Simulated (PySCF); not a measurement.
**Electronic structure of At⁺ (astatine, charge +1) at the UHF level**

Configuration: [Xe] 4f14 5d10 6s2 6p4, high-spin 3P determinant. Calculation: PySCF 2.14, in cc-pVTZ-PP with ECP60MDF; scalar relativity through the core potential.

| Item | Value |
| --- | --- |
| Total energy | -261.028009 hartree |
| One-electron energy | -446.3915 hartree |
| Hartree (Coulomb) energy | 203.4776 hartree |
| Exchange energy | -18.1140 hartree |
| ⟨S²⟩ | 2.0086 |
| ⟨L²⟩ | 2.033 |
| Sum of ⟨r⟩ | 32.38 bohr |
| Sum of ⟨r²⟩ | 58.39 bohr² |
| Traceless quadrupole moment −½Σ⟨3z² − r²⟩ along its main axis | -2.76 e·bohr² |
| Time after the integrals | 0.12 s of wall time on 1 thread of Neoverse-V2 (shared host) |

| shell | electrons | mean orbital energy (eV) | spread (eV) | rms radius, mean of both spins (bohr) |
| --- | --- | --- | --- | --- |
| 5s α | 1 | -221.80 | 0 | 0.851 |
| 5s β | 1 | -221.35 | 0 | 0.851 |
| 5p α | 3 | -148.01 | 0.669 | 0.960 |
| 5p β | 3 | -147.65 | 0.176 | 0.960 |
| 5d α | 5 | -58.812 | 0.777 | 1.20 |
| 5d β | 5 | -58.400 | 0.407 | 1.20 |
| 6s α | 1 | -35.965 | 0 | 2.09 |
| 6s β | 1 | -31.347 | 0 | 2.09 |
| 6p α | 3 | -19.369 | 1.538 | 2.66 |
| 6p β | 1 | -17.324 | 0 | 2.66 |

Energies and moments cover only the electrons outside the core potential. Spin-orbit coupling is strong in this species (close to jj coupling), so the high-spin LS determinant is a model state, not a physical level.
